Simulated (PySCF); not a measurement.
Dimethyl oxalate, C₄H₆O₄.
Atom-mapped SMILES: `[CH3:1][O:2][C:3](=[O:4])[C:5](=[O:6])[O:7][CH3:8]` (hydrogens: H9, H10, H11 on C1; H12, H13, H14 on C8)

Computed with PySCF at CAM-B3LYP/def2-SVPD, non-relativistic, on one gas-phase PBE0-D3(BJ)/def2-SVP geometry that isn't relaxed in the solvent. The solvent is an IEF-PCM continuum (van der Waals radii × 1.2), and excitations are vertical TDDFT with non-equilibrium linear response and a frozen core. Specific hydrogen bonds and non-electrostatic terms are outside this model.

Gas-phase singlets (H = HOMO, L = LUMO):

| state | E (eV) | λ (nm) | f | leading configurations |
| --- | --- | --- | --- | --- |
| S1 | 4.431 | 280 | 0.000 | H→L 97% |
| S2 | 5.919 | 209 | 0.000 | H-3→L 88% |
| S3 | 6.834 | 181 | 0.000 | H-1→L 96% |
| S4 | 7.111 | 174 | 0.167 | H-2→L 96% |
| S5 | 7.487 | 166 | 0.000 | H-4→L 91% |

Problem. How does the list change in dimethylsulfoxide (ε = 46.83)?

Solution. 
| state | E (eV) | λ (nm) | f | leading configurations | change by rank (eV) |
| --- | --- | --- | --- | --- | --- |
| S1 | 4.547 | 273 | 0.000 | H→L 97% | +0.116 |
| S2 | 6.066 | 204 | 0.000 | H-3→L 86%, H→L+8 10% | +0.147 |
| S3 | 6.687 | 185 | 0.000 | H-1→L 97% | -0.147 |
| S4 | 6.924 | 179 | 0.234 | H-2→L 97% | -0.187 |
| S5 | 7.409 | 167 | 0.000 | H-4→L 88%, H-8→L 9% | -0.078 |

Problem. The ground-state energy changes by -0.385 eV from gas to dimethylsulfoxide. By how much does the total energy of gas-phase S1 change?

Solution. E(S1) = E(S0) + excitation energy, so it changes by -0.385 + 0.116 = -0.269 eV: it is lowered less than the ground state, which is what a blue shift means. This is the vertical state, with the slow part of the continuum still set for S0.

Problem. How do the frontier levels move from gas to dimethylsulfoxide?

Solution. 
```tsv
orbital	gas (eV)	solvent (eV)	change (eV)	Löwdin shares, gas	Löwdin shares, solvent
LUMO+2	1.43	1.70	+0.27	C8 18 %, C1 18 %, H12 8 %, H10 8 %	C8 16 %, C1 16 %, O6 9 %, O4 9 %
LUMO+1	1.12	1.19	+0.07	C1 14 %, C8 14 %, C3 14 %, C5 14 %	C3 17 %, C5 17 %, C1 11 %, C8 11 %
LUMO	-0.63	-0.79	-0.16	C5 21 %, C3 21 %, O4 19 %, O6 19 %	C5 21 %, C3 21 %, O6 18 %, O4 18 %
HOMO	-9.57	-9.83	-0.26	O6 35 %, O4 35 %, C5 7 %, C3 7 %	O6 35 %, O4 35 %, C5 7 %, C3 7 %
HOMO-1	-10.62	-10.66	-0.04	O7 23 %, O2 23 %, O6 14 %, O4 14 %	O7 22 %, O2 22 %, O6 13 %, O4 13 %
HOMO-2	-10.89	-10.90	-0.01	O2 22 %, O7 22 %, O4 12 %, O6 12 %	O2 22 %, O7 22 %, O4 9 %, O6 9 %
HOMO-3	-11.28	-11.57	-0.29	O4 35 %, O6 35 %, O7 7 %, O2 7 %	O4 34 %, O6 34 %, O7 9 %, O2 9 %
```

The HOMO–LUMO gap goes from 8.94 to 9.04 eV. Rows go by rank; for LUMO+1 and LUMO+2 the atom shares or the degeneracy differ between the runs, so the row needn't follow one orbital.

On one thread, Intel Xeon Platinum 8488C (x86_64), shared host with 192 logical CPUs at a one-minute load of 62, this took 41 s of wall time and 1.1 GiB of memory at its peak. This is the whole response run at CAM-B3LYP/def2-SVPD in dimethylsulfoxide, SCF included.

Conformer computed: `[CH3:1][O:2][C:3](=[O:4])[C:5](=[O:6])[O:7][CH3:8]`: C1–O2–C3–O4 0°, O2–C3–C5–O6 1°, C3–C5–O7–C8 180°.
